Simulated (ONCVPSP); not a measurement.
lutetium: ONCV pseudisation with PBE, fully relativistic reference atom.

ONCVPSP 4.0.1 input, shortened (lines: element, Z, core and valence counts, functional; n l f; lmax; l rc ep ncon nbas qcut; lloc lpopt rc5 dvloc0; l nproj debl; icmod fcfact rcfact), PBE, fully relativistic:

```
  Lu 71.00    9    5        4      upf
    1    0    2.00
    2    0    2.00
    2    1    6.00
    3    0    2.00
    3    1    6.00
    3    2   10.00
    4    0    2.00
    4    1    6.00
    4    2   10.00
    4    3   14.00
    5    0    2.00
    5    1    6.00
    5    2    1.00
    6    0    2.00
    3
    0    2.25    0.00    4    8    6.20
    1    1.30    0.00    4    8    5.80
    2    2.15    0.00    5    9    4.40
    3    1.20    0.00    4    9   13.50
    4    5    0.90    4.00
    0    2    3.90
    1    3    3.10
    2    2    3.50
    3    3    1.00
    2    0.65    0.85
```

Open shells are filled in proportion to 2j + 1.

All-electron outer shells of the reference configuration (PBE, scalar-relativistic, ld1.x):

```csv
shell,level (eV),outermost node (bohr),outermost maximum (bohr)
4d,-191.92,0.23,0.48
5s,-61.06,0.57,1.04
5p,-31.66,0.61,1.19
4f,-9.62,–,0.47
6s,-4.66,1.41,3.08
5d,-1.75,0.68,1.84
```

(1) Estimate the cutoffs (Ha) at which the residual kinetic energy of the hardest occupied pseudo-wave falls to 1 and 0.1 mHa per electron.

(2) Does the potential have ghost states?

Answers

(1) 96 Ha and 121 Ha.

(2) Ghosts flagged at negative energy: s at -85.9 eV; GHOST(+) flagged for p3/2 at 305.1 eV, p1/2 at 413.3 eV, d3/2 at 518.4 eV. A true bound ghost makes a file unfit for plane-wave use.

Its largest configuration-test error is -5.8 meV (4f14 5s2 5p6 5d2 6s1). 2 of 4 tests not solved or not reliable.

Run time: the ONCVPSP run behind this needed 15 s of wall time on one thread (processor not recorded).
